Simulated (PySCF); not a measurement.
**Telling isomers of C6H10ClFSi apart by NMR**

[PySCF 2.14: shielding tensors at PBE0/pcSseg-1 (GIAO); structure optimised with GFN2-xTB; relativity neglected; single conformer; equivalent nuclei averaged; no solvent]

Shifts are taken against calculated references (same method and geometry level): TMS for ¹H and ¹³C. Splittings of carbon signals by F and P are missing where no couplings were computed. Where no couplings were computed, multiplicities follow the n + 1 count of equivalent neighbours, and m marks all less simple cases (inequivalent or close neighbours, rings, F or P nearby). Shifts are as computed. Against solution values, carbons near 30 ppm lie about +3 ppm off and those near 130 ppm about +5 ppm; carbons on Cl a further +6 ppm. Of 1211 compounds with measured shifts, 218 miss one by over three times the rms of a fit or turn the order of signals round; such compounds aren't used in these exercises. Carbons bonded to Cl come out too deshielded.

(1) Tabulate the signals of `CC1=C[SiH2][C@@H](F)[C@H](Cl)C1`, `CC(C)=C[SiH2]/C(F)=C/Cl` and their relative energies.

(2) What is the quickest way to tell CC1=C[SiH2][C@@H](F)[C@H](Cl)C1 from CC(C)=C[SiH2]/C(F)=C/Cl?

## Answers

(1) 
```json
{"SMILES": "CC1=C[SiH2][C@@H](F)[C@H](Cl)C1", "carbon types": "1×C 3×CH 1×CH2 1×CH3", "δC": "163.1, 117.9, 86.0, 61.4, 37.8, 33.4", "δH": "5.87 (m, 1H), 5.02 (m, 1H), 4.61 (m, 1H), 4.48 (m, 1H), 4.24 (m, 1H), 2.95 (m, 1H), 2.21 (m, 1H), 2.01 (s, 3H)", "E rel. (kcal/mol)": "0.0"}
{"SMILES": "CC(C)=C[SiH2]/C(F)=C/Cl", "carbon types": "2×C 2×CH 2×CH3", "δC": "172.6, 171.0, 123.4, 116.2, 31.8, 27.2", "δH": "5.56 (m, 1H), 5.50 (m, 1H), 4.72 (m, 2H), 2.03 (s, 3H), 1.94 (s, 3H)", "E rel. (kcal/mol)": "19.0"}
```

Energies are electronic energies at PBE0/pcSseg-1 on these geometries, without zero-point or thermal terms, each for the one conformer computed, which needn't be the lowest.

(2) Both give the same number of carbon signals, but DEPT or the intensities differ. The first has an allylic sp3 CH2 at 37.8 ppm, the second a fully substituted alkene carbon (C) at 172.6 ppm. Their most deshielded carbons lie at 163.1 and 172.6 ppm.

Of two timed runs behind this (PBE0/pcSseg-1 NMR shielding; inputs of 19 atoms), the shorter took 45 s of wall time and the longer 57 s, on one thread of Arm Neoverse V1 or Arm Neoverse V2. The hosts were shared, so the times are rough.
